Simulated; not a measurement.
Reactions of `BN`.

Calculated with an electronic-structure code (gas phase, PBE0-D4/def2-TZVP geometries, no zero-point term in ΔE). CCSD(T)/CBS adds triple-zeta CCSD(T) − MP2 to the extrapolated MP2 energy (def2 sets, frozen cores). This one scheme is used for every species, atoms too. No spin–orbit coupling; open shells (•) take unrestricted orbitals. Spin–orbit coupling would lower the free atoms: a little for F. One conformer a species, not always the lowest.

Order these by ΔE at CCSD(T)/CBS, lowest first. (An estimate is asked.)
A. `BN` + `[SiH3]S` → `BS[SiH3]` + NH₃
B. `BN` + `CN[SiH2]N` → `BN(C)[SiH2]N` + NH₃
C. `BN` + `C[SiH](C)C` → `B[Si](C)(C)C` + NH₃
D. `BN` + `[AlH2][SH]` → `B[S][AlH2]` + NH₃
E. `BN` + F• → `B[NH]`• + H–F
F. `BN` + `CS[SiH2]O` → `BO[SiH2]SC` + NH₃

E (-19.0 kcal/mol), B (0.0 kcal/mol), F (+2.3 kcal/mol), A (+11.9 kcal/mol), D (+14.7 kcal/mol), C (+41.8 kcal/mol).

Largest T1 diagnostic: 0.030, for `B[NH]`•, so its coupled-cluster energy is less sure.

Wall times of runs on species here: PBE0-D4/def2-TZVP vibrational analysis (12 runs), 1.2 s to 4.7 min each. They ran on 2 to 4 threads of various AMD EPYC and Arm Neoverse processors (where recorded). Some shared hosts; development build.
